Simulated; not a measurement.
Input:
A basis named .json is the Basis Set Exchange file of that set.

Input:
```yaml
crystal:
  periodic: [false, false, false]
  atoms:
    - {symbol: Cs, position_ang: [-0.00000000, -0.00000000, -0.52534792]}
    - {symbol: F, position_ang: [0.00000000, 0.00000000, 3.21045949]}
basis:
  gaussian:
    orbitals: def2-QZVPP.json
hamiltonian:
  xc: pbe
total_charge: 1
magnetization: {spin_polarized: true, initial_magnetization: 1}
correlation: {method: rpa, electrons: outside_noble_gas}
```

**Question.** Predict the final energy.

**Answer.** -119.50560 Eh (RPA@PBE/def2-QZVPP). The basis has 119 functions.
